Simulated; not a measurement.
**Redistribution: C2H3ClF2 + C2H4ClI → C2H3F2I + C2H4Cl2**

Species: C2H3ClF2 `FCC(F)Cl`, singlet; C2H4ClI `CC(Cl)I`, singlet; C2H3F2I `FCC(F)I`, singlet; C2H4Cl2 (1,1-dichloroethane) `CC(Cl)Cl`, singlet. The partners trade Cl for I; both sit on C, so the bond types are kept.

Shapes, held fixed at every level: PBE0-D4/def2-TZVP. Flexible molecules stand in one conformer, not always the lowest. Programs: an electronic-structure code. The zero-point and thermal change to 298 K, harmonic and unscaled (PBE0-D4/def2-TZVP), is -0.2 kJ/mol.

```
                level                    kind  ΔH(298 K) (kJ/mol)  less CCSD(T)/def2-TZVPP core time (sum over the molecules)
          HF/def2-SVP            Hartree–Fock               +11.2                     +5.6                                  –
    PBE-D4/def2-TZVPP                     GGA                +2.1                     -3.5                               27 s
 r2SCAN-D4/def2-TZVPP                meta-GGA                +2.6                     -3.0                               53 s
   PBE0-D4/def2-TZVPP           global hybrid                +3.9                     -1.7                               31 s
r2SCAN0-D4/def2-TZVPP           global hybrid                +4.1                     -1.5                               54 s
   wB97M-V/def2-TZVPP  range-separated hybrid                +4.0                     -1.6                            1.9 min
      CCSD/def2-TZVPP   coupled cluster or CI                +5.8                     +0.2                                  –
   CCSD(T)/def2-TZVPP   coupled cluster or CI                +5.6                      0.0                             22 min
```

The highest level, CCSD(T)/def2-TZVPP, gives ΔH(298 K) = +5.6 kJ/mol; the levels span +2.1 to +11.2. The column of differences is taken from that level and isn't an error. No measured value is set beside it here. For atoms past krypton def2 sets carry core potentials with scalar relativity. Outer-core shells of I are correlated, in sets that cover them unevenly. Core time is wall time times threads, on shared x86 and Arm servers, and rough.

Run times: 31 timed runs behind this (inputs of 8 atoms) took 1.7 s to 2.5 min of wall time each (median 5.5 s), on 2 to 4 threads of AMD EPYC 7B13 or Arm Neoverse V2 (where recorded). Among them: PBE-D4/def2-TZVPP single point (4 runs), 1.7 to 3 s each; r2SCAN0-D4/def2-TZVPP single point (3 runs), 3.2 to 6.5 s each; wB97M-V/def2-TZVPP single point (4 runs), 7 to 13 s each; CCSD(T)/def2-TZVPP single point (4 runs), 77 s to 2.5 min each. The times give a sense of scale, and aren't a controlled comparison. Some hosts were shared with other jobs. The program was a development build.
